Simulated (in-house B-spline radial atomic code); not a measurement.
Orbital energies and mean radii along the 10-electron series, configuration [He] 2s2 2p6. The effective charge is n√(-2ε), a non-relativistic measure. Computed with a B-spline radial code for spherical atoms: Dirac-Hartree-Fock, average of the configuration, finite nuclei.

```csv
ion,Z,energy of 2p3/2 (Eh),mean radius of 2p3/2 (bohr),energy of 1s1/2 (Eh),mean radius of 1s1/2 (bohr),energy of 2s1/2 (Eh),mean radius of 2s1/2 (bohr),effective charge of 2p3/2
Hg70+,80,-683.11,0.064246,-3317.13,0.016573,-777.3,0.068129,73.925
Tl71+,81,?,?,?,?,?,?,?
Pb72+,82,-721.52,0.06249,-3510.3,0.016037,-825.7,0.065848,75.975
Bi73+,83,-741.13,0.061644,-3609.67,0.015777,-850.68,0.064744,77
Po74+,84,-761.03,0.060818,-3710.93,0.015522,-876.18,0.063662,78.027
At75+,85,-781.2,0.060013,-3814.19,0.015272,-902.24,0.062602,79.055
Rn76+,86,-801.66,0.059226,-3919.27,0.015027,-928.82,0.061564,80.083
Fr77+,87,?,?,?,?,?,?,?
Ra78+,88,-843.4,0.057708,-4135.79,0.01455,-983.75,0.059546,82.142
```

**Question.** Fill in the row of Tl71+.

**Answer.** energy of 2p3/2 (Eh): -702.17; mean radius of 2p3/2 (bohr): 0.063357; energy of 1s1/2 (Eh): -3412.8; mean radius of 1s1/2 (bohr): 0.016303; energy of 2s1/2 (Eh): -801.25; mean radius of 2s1/2 (bohr): 0.066976; effective charge of 2p3/2: 74.949.

**Question.** Fill in the row of Fr77+.

**Answer.** energy of 2p3/2 (Eh): -822.39; mean radius of 2p3/2 (bohr): 0.058458; energy of 1s1/2 (Eh): -4026.51; mean radius of 1s1/2 (bohr): 0.014786; energy of 2s1/2 (Eh): -956; mean radius of 2s1/2 (bohr): 0.060545; effective charge of 2p3/2: 81.112.

**Question.** How does the screening of 2p3/2 change?

**Answer.** Z less the effective charge goes from 6.08 at Z = 80 to 5.86 at Z = 88; as the effective charge is taken from the energy by the non-relativistic formula, relativistic binding enters this too.

Run times: 9 timed runs behind this took 0.16 to 0.64 s of wall time each (median 0.39 s), on one thread (processor not recorded).
